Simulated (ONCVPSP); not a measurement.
# Debugging a pseudopotential input (gallium, ONCVPSP 4.0.1)

Command:

```bash
oncvpsp.x < Ga.dat > Ga.out
```

Input:

```
# ATOM AND REFERENCE CONFIGURATION
# atsym  z   nc   nv     iexc    psfile
  Ga 31.00    6    1  -116133      upf
#
#   n    l    f
    1    0    2.00
    2    0    2.00
    2    1    6.00
    3    0    2.00
    3    1    6.00
    3    2   10.00
    4    0    2.00
#
# PSEUDOPOTENTIAL AND OPTIMIZATION
# lmax
    2
#
#   l,   rc,      ep,       ncon, nbas, qcut
    0    1.65    0.00    3    6    3.70
    1    1.50    0.09    4    8    6.50
    2    1.70    0.13    3    5    5.50
#
# LOCAL POTENTIAL
# lloc, lpopt,  rc(5),   dvloc0
    4    5    1.05    0.00
#
# VANDERBILT-KLEINMAN-BYLANDER PROJECTORs
# l, nproj, debl
    0    2    3.80
    1    3    1.50
    2    2    0.80
#
# MODEL CORE CHARGE
# icmod, fcfact, rcfact
    3    3.00    1.10
#
# LOG DERIVATIVE ANALYSIS
# epsh1, epsh2, depsh
   -2.00    5.00    0.02
#
# OUTPUT GRID
# rlmax, drl
    6.00    0.01
#
# TEST CONFIGURATIONS
# ncnf
    4
# nvcnf
#   n    l    f
    2
    4    0    2.00
    4    1    1.00
#
    1
    4    0    1.00
#
    2
    4    0    2.00
    4    1    0.50
#
    2
    4    0    1.00
    4    1    2.00
#
```

This is an input that runs to its end, with one change: nbas of l = 2 set to 5. The unchanged file is no sound one. Note: ghosts flagged at negative energy: p at -108.5 eV, d at -22.6 eV; GHOST(+) flagged for s at 32.6 eV. A true bound ghost makes a file unfit for plane-wave use.

**Question.** How does the run end?

**Answer.** The program refuses the input: "test_data: must have ncon+3 <= nbas <= ncon+5, l= 2".

```
ONCVPSP  (Optimized Norm-Conservinng Vanderbilt PSeudopotential)
scalar-relativistic version 4.0.1

test_data: must have ncon+3 <= nbas <= ncon+5, l=   2
 for nproj=2
ERROR: test_data found   1 ERROR; stopping
```
